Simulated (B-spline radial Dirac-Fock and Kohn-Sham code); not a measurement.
Method: independent-particle rates on relativistic LDA orbitals of the hole state (multipoles up to L = 3, Coulomb Auger matrix elements, transition energies from Dirac-Fock). Computed with a radial finite-basis atomic code. Free neutral atoms.

Q: Order these holes by fluorescence yield, smallest first.
A. W L2 (2p1/2)
B. Dy M5 (3d5/2)
C. Cs M4 (3d3/2)
D. At M4 (3d3/2)
E. Fm M4 (3d3/2)

A: C (0.000508), B (0.00938), D (0.0351), E (0.0661), A (0.286).
